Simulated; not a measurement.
Spin states of [C4H5Si]+, started from a rough xTB geometry. Each multiplicity (1, 3) was relaxed separately from this start (or a copy with other small noise):

```xyz
10

C     -0.3232    -1.1574    -0.0233
C      0.9432    -0.9338    -0.2464
Si     1.2309     0.9157    -0.1196
C     -0.5959     1.2237     0.1891
C     -1.1882     0.0394     0.2046
H     -0.7456    -2.1703    -0.0695
H      1.6781    -1.7453    -0.3960
H      2.3822     1.7978    -0.2358
H     -1.0971     2.1497     0.3511
H     -2.2844    -0.1194     0.3458
```

Charge 1. Energies are electronic, without zero-point terms. Only these multiplicities were tried. The multiplicity alone is fixed; the spatial state is the one that the search reached.

**Question.** What spin state does B3LYP (VWN5)/def2-TZVP (unrestricted) prefer here?

**Answer.** Singlet < triplet. The singlet lies lowest; the triplet follows 20.1 kcal/mol above it.

```json
[
 {"state": "singlet", "ΔE (kcal/mol)": "0.0", "<S²>": "0.00", "point group": "C2v", "bonding": "same bonds", "Hessian": "minimum"},
 {"state": "triplet", "ΔE (kcal/mol)": "20.1", "<S²>": "2.01", "point group": "C2v", "bonding": "same bonds", "Hessian": "minimum"}
]
```

- singlet: Bond lengths (Å): C1–C2 1.344, C1–C5 1.521, C1–H6 1.085, C2–Si3 1.818, C2–H7 1.079, Si3–C4 1.818, Si3–H8 1.471, C4–C5 1.344 (the first ones only); angles (°): C2–C1–C5 117.7, C2–C1–H6 123.6, C5–C1–H6 118.7, C1–C2–Si3 102.7, C1–C2–H7 125.3, Si3–C2–H7 132.1, C2–Si3–C4 99.3, C2–Si3–H8 130.4 (the first ones only).
- triplet: Bond lengths (Å): C1–C2 1.431, C1–C5 1.395, C1–H6 1.083, C2–Si3 1.809, C2–H7 1.081, Si3–C4 1.809, Si3–H8 1.463, C4–C5 1.431 (the first ones only); angles (°): C2–C1–C5 116.2, C2–C1–H6 121.9, C5–C1–H6 121.9, C1–C2–Si3 106.6, C1–C2–H7 121.9, Si3–C2–H7 131.5, C2–Si3–C4 94.5, C2–Si3–H8 132.8 (the first ones only).
